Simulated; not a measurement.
Species: Si4+. Configuration: [Ne].

Calculated with a radial shooting solver on a logarithmic mesh with Libxc functionals: Dirac Kohn-Sham, PBEsol, spin-unpolarised, spherical densities, point nucleus.

Energy parts (eV):
total: -7769.849
kinetic: 7793.001
electron-nucleus: -18025.605
Hartree: 2978.261
exchange-correlation: -515.507

Orbitals (lengths in bohr, moments of r in powers of bohr; r(max) is where P^2 peaks):
| orbital | occ. | eigenvalue (eV) | r(max) | <1/r> |
|---|---|---|---|---|
| 1s1/2 | 2 | -1837.212 | 0.07269 | 13.62 |
| 2s1/2 | 2 | -191.9356 | 0.4541 | 2.594 |
| 2p1/2 | 2 | -148.7730 | 0.3852 | 2.489 |
| 2p3/2 | 4 | -148.1154 | 0.3868 | 2.476 |
| 3s1/2 | 0 | -49.8984 | 1.551 | 0.8030 |

The highest occupied level is 2p3/2 at -148.12 eV. Summed over all electrons, <r^2> = 2.921 bohr^2, which gives a Langevin (diamagnetic) susceptibility term of -2.31 x 10^-6 cm^3/mol.

The calculation behind this needed 0.06 s (wall time) on one thread (processor not recorded).
